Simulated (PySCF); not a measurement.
Screening by computed properties: pick the candidate that meets the target.

All species are isolated and taken at one optimised geometry, non-relativistic unless stated; the electronic structure was computed with PySCF and density fitting.

The conformers computed, where there is a choice (atom-mapped SMILES and torsion angles):
- `[CH2:1]=[C:2]1[C@@H:3]([O:4][CH3:5])[Si@H:6]1[S:7][CH3:8]`: C2–C3–O4–C5 -68°, C3–Si6–S7–C8 -44°
- `[CH3:1][C@@H:2]([NH:3][SiH3:4])[CH:5]1[C@H:6]([F:7])[C@H:8]1[F:9]`: C1–C2–N3–Si4 44°, C1–C2–C5–C6 88°
- `[CH2:1]=[CH:2][CH2:3][P@:4]([CH3:5])(=[O:6])[C:7](=[CH2:8])[CH3:9]`: C1–C2–C3–P4 92°, C2–C3–P4–C5 62°, C3–P4–C7–C8 128°
- `[CH3:1][C:2]#[C:3][P@@:4]([CH3:5])(=[O:6])[CH:7]([CH3:8])[CH3:9]`: C3–P4–C7–C8 -69°
- `[CH2:1]=[C:2]([CH3:3])[SiH2:4][C@@H:5]([F:6])[CH2:7][Cl:8]`: C1–C2–Si4–C5 5°, C2–Si4–C5–F6 49°, Si4–C5–C7–Cl8 55°
- `[CH3:1][O:2][C@@H:3]1[C@@H:4]([SiH3:5])[C@@H:6]1[C:7]([CH3:8])=[S:9]`: C1–O2–C3–C4 -76°, C4–C6–C7–C8 163°
- `[CH2:1]=[CH:2][SiH2:3][C@@:4]([CH3:5])([Cl:6])[CH2:7][F:8]`: C1–C2–Si3–C4 117°, C2–Si3–C4–C5 -58°, Si3–C4–C7–F8 56°

(1) Wanted: smallest rotational constant below 0.77 GHz (GFN2-xTB) and HOMO energy above -7.3 eV (PBE0/pcSseg-1), at GFN2-xTB geometries. Which candidate meets both?
A. `C[C@@H](N[SiH3])C1[C@H](F)[C@H]1F`
B. `C=CC[P@](C)(=O)C(=C)C`
C. `C=C(C)[SiH2][C@@H](F)CCl`
D. `C=C1[C@@H](OC)[Si@H]1SC`
E. `CC#C[P@@](C)(=O)C(C)C`

(2) Wanted: HOMO–LUMO gap between 6 eV and 7.4 eV (PBE0/pcSseg-1) and dipole moment below 2.4 D (PBE0/pcSseg-1), at GFN2-xTB geometries. Which candidate meets both?
A. `C=CC[P@](C)(=O)C(=C)C`
B. `C[C@@H](N[SiH3])C1[C@H](F)[C@H]1F`
C. `CC#C[P@@](C)(=O)C(C)C`
D. `C(=S)([C@@H]1[C@H](OC)[C@H]1[SiH3])C`
E. `C=C1[C@@H](OC)[Si@H]1SC`
F. `C=C[SiH2][C@@](C)(Cl)CF`

## Answers

(1) A. Computed values:
```csv
species,smallest rotational constant,HOMO energy
C=C(C)[SiH2][C@@H](F)CCl,0.593 GHz,-7.61 eV
C[C@@H](N[SiH3])C1[C@H](F)[C@H]1F,0.655 GHz,-6.89 eV
CC#C[P@@](C)(=O)C(C)C,0.737 GHz,-7.43 eV
C=C1[C@@H](OC)[Si@H]1SC,0.798 GHz,-6.62 eV
C=CC[P@](C)(=O)C(=C)C,0.863 GHz,-7.13 eV
```

(2) F. Computed values:
```
                             species  HOMO–LUMO gap  dipole moment
C(=S)([C@@H]1[C@H](OC)[C@H]1[SiH3])C        4.34 eV         2.82 D
             C=C1[C@@H](OC)[Si@H]1SC        5.63 eV         1.93 D
               C=CC[P@](C)(=O)C(=C)C        6.75 eV         3.94 D
             C=C[SiH2][C@@](C)(Cl)CF        7.36 eV         1.09 D
   C[C@@H](N[SiH3])C1[C@H](F)[C@H]1F        7.49 eV         0.46 D
               CC#C[P@@](C)(=O)C(C)C        7.65 eV         4.49 D
```

Time and hardware: 7 timed runs behind this (PBE0/pcSseg-1 NMR shielding; inputs of 18 to 22 atoms) took 17 to 93 s of wall time each (median 40 s), on one thread of various AMD EPYC, Arm Neoverse and Intel Xeon processors. The hosts were shared, so the times are rough.
